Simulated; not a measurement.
Species: the berkelium ion Bk3+. Configuration: [Rn] 5f7 7s1 (not the ground configuration). All-electron calculation, Dirac Kohn-Sham, PBE, spin-unpolarised, spherical densities, point nucleus; open shells fill j = l - 1/2 first. Program: a radial shooting solver on a logarithmic mesh with Libxc functionals.

Normalised radial functions P(r) = r R(r) (large component), r in bohr:

| r | 5d5/2 | 5f7/2 | 7s1/2 |
|---|---|---|---|
| 0.001313 | 0.0000 | 0.0000 | 0.0407 |
| 0.002106 | 0.0002 | 0.0000 | 0.0510 |
| 0.003349 | 0.0006 | 0.0000 | 0.0594 |
| 0.005326 | 0.0022 | 0.0000 | 0.0603 |
| 0.00847 | 0.0078 | 0.0001 | 0.0449 |
| 0.01358 | 0.0262 | 0.0005 | 0.0029 |
| 0.0216 | 0.0789 | 0.0026 | -0.0579 |
| 0.03435 | 0.2042 | 0.0122 | -0.0904 |
| 0.05463 | 0.4119 | 0.0495 | -0.0180 |
| 0.08758 | 0.5209 | 0.1640 | 0.1166 |
| 0.1393 | 0.0997 | 0.3811 | 0.0372 |
| 0.2215 | -0.6641 | 0.5237 | -0.1737 |
| 0.3523 | -0.3392 | 0.1785 | 0.0710 |
| 0.5648 | 1.0320 | -0.6215 | 0.1921 |
| 0.8983 | 1.1487 | -1.0125 | -0.3196 |
| 1.429 | 0.3643 | -0.7181 | -0.1106 |
| 2.272 | 0.0332 | -0.2770 | 0.6165 |
| 3.643 | 0.0005 | -0.0491 | 0.5385 |
| 5.794 | 0.0000 | -0.0027 | 0.1066 |
| 9.215 | 0.0000 | 0.0000 | 0.0031 |

5d5/2: eigenvalue -152.17 eV, 2 radial nodes at r = 0.148, 0.398 bohr, <r> = 0.798 bohr, 90 % of the charge inside 1.16 bohr. 5f7/2: eigenvalue -36.773 eV, 1 radial node at r = 0.395 bohr, <r> = 1.14 bohr, 90 % of the charge inside 1.79 bohr. 7s1/2: eigenvalue -25.504 eV, 6 radial nodes at r = 0.0139, 0.0580, 0.149, 0.325, 0.681, 1.53 bohr, <r> = 2.97 bohr, 90 % of the charge inside 4.18 bohr.

Timing: the calculation behind this took 0.38 s on one thread (processor not recorded).
